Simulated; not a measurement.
`[CH3][Sn]([CH3])([Cl])[Cl]` + `CCO` → `CC[O][Sn]([CH3])([Cl])[Cl]` + CH₄ at 600 K and 1 bar (ligand exchange at the Sn–C bond).

Computed with an electronic-structure code on PBE0-D4/def2-TZVP structures; ΔE is electronic, products minus reactants. CCSD(T)/CBS adds triple-zeta CCSD(T) − MP2 to the extrapolated MP2 energy (def2 sets, frozen cores). This one scheme is used for every species. Elements past krypton have def2 core potentials. For Sn outer-core shells are correlated without core-valence functions, which leaves a few kJ/mol of doubt a bond. Each species was taken in one conformer, which may not be the lowest.

| species | CCSD(T)/CBS energy (Eh) | H − E (kJ/mol) | S (J/(mol·K)) |
| --- | --- | --- | --- |
| `[CH3][Sn]([CH3])([Cl])[Cl]` | -1213.41687 | 268.5 | 511.6 |
| `CCO` | -154.88256 | 250.6 | 328.9 |
| `CC[O][Sn]([CH3])([Cl])[Cl]` | -1327.85357 | 377.3 | 603.1 |
| CH₄ | -40.46206 | 140.4 | 215.7 |

H − E and S are ideal-gas, rigid-rotor, harmonic terms from PBE0-D4/def2-TZVP, for one conformer and one mirror image of each species. 1 Eh = 2625.50 kJ/mol, R = 8.31446 J/(mol·K).

Problem. By hand: ΔE, ΔH, ΔS and ΔG.

Solution. ΔE = (-1327.85357) + (-40.46206) − (-1213.41687) − (-154.88256) = -0.01620 Eh = -42.5 kJ/mol. Δ(H − E) = 377.3 + 140.4 − 268.5 − 250.6 = -1.4, so ΔH = -43.9 kJ/mol. ΔS = 603.1 + 215.7 − 511.6 − 328.9 = -21.7 J/(mol·K). ΔG = -43.9 − 600 × (-21.7)/1000 = -30.9 kJ/mol.

Problem. By hand: the equilibrium constant, and the temperature at which ΔG would vanish if ΔH and ΔS stayed fixed.

Solution. log₁₀ K = −ΔG/(RT ln 10) = 2.7. ΔG = 0 at ΔH/ΔS = 2023 K.

ΔH outweighs TΔS. A doubt of 5 kJ/mol in ΔE shifts log₁₀ K by 0.4 here. Other conformers and mirror images would add mixing entropy, several J/(mol·K) or more a flexible species. Modes under 60 cm⁻¹, often nearly free rotors, make the harmonic entropy too high. These are equilibria of isolated gas molecules and say nothing of rates. Largest T1 diagnostic: 0.012 (customary marks: 0.02 for closed shells, 0.045 for open ones).

Wall times of runs on species here (5 to 15 atoms): PBE0-D4/def2-TZVP relaxation (4 runs), 0.85 to 50 s each on 2 to 3 threads, plus one NVIDIA H100 GPU for 2 of the runs; PBE0-D4/def2-TZVP vibrational analysis (4 runs), 1.7 s to 2.4 min each on 2 to 3 threads, plus one NVIDIA H100 GPU for 2 of the runs. The processor was AMD EPYC 7R13 (where recorded). Some hosts and some GPUs were shared with other jobs. The program was a development build.
